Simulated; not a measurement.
Results of a calculation; reference values are marked as such.
All-electron atom: Np XL in [Kr] 4d10 4f8. Code: a radial shooting solver on a logarithmic mesh with Libxc functionals. Model: scalar-relativistic Kohn-Sham, PBEsol, spin-polarised, spherical densities, finite nucleus; open shells are filled with parallel spins first (spin-orbit coupling, left out, can overturn this in heavy ions); Fermi nuclear charge, rms radius 5.7436 fm.

Normalised radial functions P(r) = r R(r), r in bohr:

| r | 4p up |
|---|---|
| 0.0008699 | 0.0096 |
| 0.001106 | 0.0141 |
| 0.001417 | 0.0209 |
| 0.001802 | 0.0306 |
| 0.00229 | 0.0447 |
| 0.002911 | 0.0650 |
| 0.003701 | 0.0941 |
| 0.004705 | 0.1353 |
| 0.005981 | 0.1924 |
| 0.007604 | 0.2696 |
| 0.009744 | 0.3742 |
| 0.01239 | 0.4996 |
| 0.01575 | 0.6417 |
| 0.02002 | 0.7809 |
| 0.02545 | 0.8789 |
| 0.03235 | 0.8763 |
| 0.04113 | 0.7021 |
| 0.05228 | 0.3052 |
| 0.067 | -0.3097 |
| 0.08517 | -0.9298 |
| 0.1083 | -1.2585 |
| 0.1376 | -0.9751 |
| 0.175 | -0.0215 |
| 0.2224 | 1.1990 |
| 0.2828 | 1.9944 |
| 0.3595 | 1.9377 |
| 0.4606 | 1.2260 |
| 0.5856 | 0.5133 |
| 0.7444 | 0.1318 |
| 0.9464 | 0.0186 |

4p up: eigenvalue -2450.8 eV, 2 radial nodes at r = 0.0596, 0.176 bohr, <r> = 0.325 bohr, 90 % of the charge inside 0.466 bohr.

The run behind this took 0.2 s of wall time on one thread (processor not recorded).
